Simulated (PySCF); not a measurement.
## Telling isomers of C₅H₁₂OSi₃ apart by NMR

PySCF calculation with coordinates at the GFN2-xTB level and NMR shieldings at PBE0/pcSseg-1/GIAO; equivalent nuclei averaged, no solvent, single conformer, no relativistic terms.

References, each an isolated molecule treated in the same way: TMS for $^{1}$H (σref 31.72) and $^{13}$C (σref 186.93). Where no couplings were computed, multiplicities follow the n + 1 count of equivalent neighbours, and m marks all less simple cases (inequivalent or close neighbours, rings, F or P nearby). Shifts are as computed. Against solution values, carbons near 30 ppm lie about +3 ppm off and those near 130 ppm about +5 ppm. Of 1211 compounds with measured shifts, 218 miss one by over three times the rms of a fit or turn the order of signals round; such compounds aren't used in these exercises.

(1) Tabulate the signals of `[SiH3]C([SiH3])([SiH3])c1ccco1`, `CC(=O)C1=C[SiH2]C1([SiH3])[SiH3]`, `C#C[SiH2][Si@H]1C[C@H](O[SiH3])C1` and their relative energies.

(2) What is the quickest way to tell CC(=O)C1=C[SiH2]C1([SiH3])[SiH3] from C#C[SiH2][Si@H]1C[C@H](O[SiH3])C1?

(3) What is the quickest way to tell [SiH3]C([SiH3])([SiH3])c1ccco1 from C#C[SiH2][Si@H]1C[C@H](O[SiH3])C1?

(4) What is the quickest way to tell [SiH3]C([SiH3])([SiH3])c1ccco1 from CC(=O)C1=C[SiH2]C1([SiH3])[SiH3]?

Answers

(1) 
```tsv
SMILES	carbon types	δC	δH	E rel. (kcal/mol)
[SiH3]C([SiH3])([SiH3])c1ccco1	2×C 3×CH	160.5, 144.8, 119.6, 112.4, -2.8	7.35 (m, 1H), 6.68 (m, 1H), 6.39 (m, 1H), 4.19 (s, 9H)	0.0
CC(=O)C1=C[SiH2]C1([SiH3])[SiH3]	3×C 1×CH 1×CH3	200.3, 173.2, 143.3, 28.3, 11.1	6.71 (t, 1H), 4.78 (m, 2H), 4.16 (s, 6H), 2.48 (s, 3H)	7.2
C#C[SiH2][Si@H]1C[C@H](O[SiH3])C1	1×C 2×CH 2×CH2	106.3, 83.7, 71.2, 23.9	4.85 (s, 3H), 4.70 (m, 1H), 4.65 (m, 1H), 4.36 (m, 2H), 2.04 (m, 2H), 1.99 (t, 1H), 1.94 (m, 2H)	17.6
```

Energies are electronic energies at PBE0/pcSseg-1 on these geometries, without zero-point or thermal terms, each for the one conformer computed, which needn't be the lowest.

(2) Count the carbon signals: 5 against 4. The first has a ketone carbonyl carbon (C) at 200.3 ppm, the second an alkyne carbon (C) at 83.7 ppm. Their most deshielded carbons lie at 200.3 and 106.3 ppm. In the proton spectra the most deshielded non-exchanging signals are 6.71 (t, 1H) and 4.85 (s, 3H).

(3) Count the carbon signals: 5 against 4. The first has a substituted aromatic carbon next to the ring oxygen (C) at 160.5 ppm, the second an alkyne carbon (C) at 83.7 ppm. Their most deshielded carbons lie at 160.5 and 106.3 ppm. In the proton spectra the most deshielded non-exchanging signals are 7.35 (m, 1H) and 4.85 (s, 3H).

(4) Both give the same number of carbon signals, but DEPT or the intensities differ. The first has an aromatic CH at 112.4 ppm, the second a methyl carbon α to a carbonyl (CH3) at 28.3 ppm. Their most deshielded carbons lie at 160.5 and 200.3 ppm. In the proton spectra the most deshielded non-exchanging signals are 7.35 (m, 1H) and 6.71 (t, 1H).

Timing: 3 timed runs behind this (PBE0/pcSseg-1 NMR shielding; inputs of 21 atoms) took 63 s to 2.7 min of wall time each, on one thread of various Arm Neoverse and Intel Xeon processors. The hosts were shared, so the times are rough.
